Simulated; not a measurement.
**Two structures, one formula**

Two relaxed structures of C2H4AlO (charge -1), singlet (PBE0-D4/def2-TZVPD; forces vanish, vibrations not checked).

A:

```xyz
8
angstrom
O -0.6896 2.1987 -0.4806
C -0.2739 1.2700 0.1135
C 0.1665 0.2073 0.6951
Al 0.2008 -1.5726 -0.2894
H 1.7554 -2.0830 -0.3566
H 0.5233 0.2707 1.7161
H -0.4194 -1.3265 -1.7781
H -0.6936 -2.6386 0.5740
```

B:

O1  (-0.308, 2.605, 0.112)
C2  (-0.125, 1.418, -0.210)
C3  (-0.124, 0.267, 0.605)
Al4  (0.173, -1.441, -0.077)
H5  (0.067, 1.211, -1.295)
H6  (-0.311, 0.468, 1.663)
H7  (0.456, -1.752, -1.638)
H8  (0.173, -2.777, 0.840)
(Å)

Program: an electronic-structure code. Basis: def2-TZVPPD. Cores are frozen in the correlated methods. B3LYP uses VWN-RPA correlation.

(1) Which structure is lower at CCSD(T), and by how much? (An estimate is asked for; the value comes from the calculation.)

The T1 diagnostic stays at or below 0.018.

Answers

(1) Computed: A, by 33.5 kJ/mol (electronic energy, against the other). By their contacts, A is C₂H₄AlO ([O][C][CH][AlH3]), total charge -1 and B is C₂H₄AlO ([O][CH][CH][AlH2]), total charge -1.

All methods give the same order:

| method | E(B) − E(A) (kJ/mol) |
| --- | --- |
| PBE-D4 | 25.6 |
| r2SCAN-D4 | 35.9 |
| PBE0-D4 | 28.1 |
| B3LYP-D4 | 32.7 |
| wB97M-V | 35.3 |
| HF | 52.5 |
| MP2 | 29.7 |
| CCSD | 35.0 |
| CCSD(T) | 33.5 |

Labels in which every atom is bracketed show which atoms are joined, not bond orders.

For scale, one of the runs: CCSD(T)/def2-TZVPPD, 230 basis functions, launched by `dft run in.yaml --threads 2 --pin off --events-out ev --progress --plain --max-ram 4352MiB`. Time: 100 s of wall clock on 2 CPU threads of an Arm Neoverse V2; the host was shared. Peak host memory: 3.8 GiB.
